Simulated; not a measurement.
Isolated molecules relaxed with PBE0-D4/def2-TZVP; ΔE leaves out vibrations. CBS: MP2 limit from def2 TZ/QZ plus the TZ coupled-cluster correction, frozen cores. Elements past krypton have def2 core potentials. For Ga, Hf outer-core shells are correlated without core-valence functions, which leaves a few kJ/mol of doubt a bond. Scalar relativity is left out up to krypton. One conformer a species, not always the lowest.

`O=C=[N][Hf]([OH])([OH])[F]` + `[F][Ga]([F])[F]` → `[OH][Hf]([OH])([F])[F]` + `O=C=[N][Ga]([F])[F]`  (redistribution)

`O=C=[N][Hf]([OH])([OH])[F]`:

```xyz
9

O     3.074    1.032   -1.939
C     2.066    0.758   -1.421
N     1.028    0.477   -0.889
Hf   -0.710   -0.032    0.071
O    -0.798   -1.930    0.248
O    -0.770    0.842    1.766
F    -2.196    0.557   -0.978
H    -0.867   -2.851    0.475
H    -0.828    1.148    2.665
```

`[F][Ga]([F])[F]`:

Cartesian coordinates in Å:
```
F 0.151 0.584 -1.615
Ga 0.000 0.000 0.000
F 1.375 -0.647 0.814
F -1.526 0.062 0.800
```

`[OH][Hf]([OH])([F])[F]`:

```xyz
7

O     1.156    0.008   -1.238
Hf   -0.411    0.167   -0.156
O    -0.113   -0.433    1.634
F    -0.959    2.002   -0.117
F    -1.819   -0.870   -0.937
H     1.991   -0.119   -1.674
H     0.154   -0.755    2.487
```

`O=C=[N][Ga]([F])[F]`:

Cartesian coordinates in Å:
```
O 0.297 2.718 -0.687
C 0.410 1.633 -0.293
N 0.605 0.528 0.149
Ga -0.183 -1.084 0.241
F -1.731 -1.407 -0.462
F 0.602 -2.388 1.053
```

```json
{"level": "MP2/def2-TZVPP", "ΔE (kJ/mol)": "-36.9"}
{"level": "HF/def2-QZVPP", "ΔE (kJ/mol)": "-38.6"}
```

**Question.** What does CCSD(T)/CBS give? (An estimate is asked.)

**Answer.** The calculation gave: -43.6 kJ/mol. The listed levels differ from it by 6.7, 5.0 kJ/mol.

Largest T1 diagnostic among the species: 0.017.

CCSD(T)/CBS has its own doubt, a few kJ/mol and more with outer-core shells, so smaller differences from it don't rank the levels.

Wall-clock times of runs on species here (4 to 9 atoms): PBE0-D4/def2-TZVPP single point (4 runs), 0.7 to 8 s each on 2 to 4 threads; MP2/def2-QZVPP single point (4 runs), 3.3 to 15 s each on 2 to 4 threads, plus one NVIDIA H100 GPU for one of the runs; CCSD(T)/def2-TZVPP single point (4 runs), 5.5 s to 2.5 min each on 2 to 4 threads, plus one NVIDIA H100 GPU for one of the runs; PBE0-D4/def2-TZVP vibrational analysis (3 runs), 17 to 91 s each on 4 threads. They ran on various AMD EPYC and Arm Neoverse processors (where recorded). Some hosts and some GPUs were shared, and the program was a development build.
